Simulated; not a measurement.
Reactions of CH4ClFOSn (`C[O][SnH]([F])[Cl]`).

Program: an electronic-structure code. Geometries: PBE0-D4/def2-TZVP. ΔE: electronic, gas phase. CCSD(T)/CBS is the MP2 limit (def2-TZVPP, def2-QZVPP) plus CCSD(T) − MP2 in def2-TZVPP, frozen cores. This one scheme is used for every species. Functionals use def2-TZVPP. Open shells (•) are unrestricted, without spin–orbit coupling. Elements past krypton have def2 core potentials. For Br, Ga, K, Sn outer-core shells are correlated without core-valence functions, which leaves a few kJ/mol of doubt a bond. Scalar relativity is left out up to krypton. One conformer a species, not always the lowest.

| reaction | r2SCAN-D4 (eV) | HF/CBS(def2) (eV) | CCSD(T)/CBS(def2) (eV) |
| --- | --- | --- | --- |
| `C[O][SnH]([F])[Cl]` + `C=C([SiH3])Br` → `[F][SnH]([Cl])[Br]` + `C=C([SiH3])OC` | -0.82 | -0.89 | -0.70 |
| `C[O][SnH]([F])[Cl]` + `OC(F)(F)F` → `[F][SnH]([Cl])[O]C(F)(F)F` + CH₃OH | 0.00 | -0.04 | 0.00 |
| `C[O][SnH]([F])[Cl]` → `[CH3]`• + `[O][SnH]([F])[Cl]`• | 4.03 | 2.59 | 4.44 |
| `C[O][SnH]([F])[Cl]` + CH₃SH → `C[S][SnH]([F])[Cl]` + CH₃OH | -0.42 | -0.33 | -0.41 |
| `C[O][SnH]([F])[Cl]` + `[OH][Ga]([Cl])[Br]` → `C[O][SnH]([OH])[Cl]` + `[F][Ga]([Cl])[Br]` | 0.16 | 0.13 | 0.16 |
| `C[O][SnH]([F])[Cl]` → `C[O]`• + `[F][SnH][Cl]`• | 3.17 | 2.20 | 3.74 |
| `C[O][SnH]([F])[Cl]` + `O[SiH3]` → `C[O][SnH]([F])[O][SiH3]` + HCl | 0.53 | 0.52 | 0.44 |
| `C[O][SnH]([F])[Cl]` + CH₃NH₂ → `C[NH][SnH]([F])[O]C` + HCl | 1.01 | 1.14 | 0.91 |
| `C[O][SnH]([F])[Cl]` → `C[O][Sn][Cl]` + H–F | 0.13 | 0.23 | 0.07 |
| `C[O][SnH]([F])[Cl]` + `[Cl][K]` → `C[O][SnH]([Cl])[Cl]` + `[F][K]` | 0.47 | 0.73 | 0.44 |

Largest T1 diagnostic: 0.019, for `C[O]`•.

Wall times of runs on species here (2 to 14 atoms): PBE0-D4/def2-TZVPP single point (26 runs), 0.15 to 9.5 s each on 2 to 4 threads, plus one NVIDIA H100 GPU for 3 of the runs; PBE0-D4/def2-TZVP vibrational analysis (20 runs), 1.2 s to 3.1 min each on 2 to 4 threads. They ran on various AMD EPYC, Arm Neoverse and Intel Xeon processors (where recorded). Some hosts and some GPUs were shared, so the times are rough. The program was a development build.
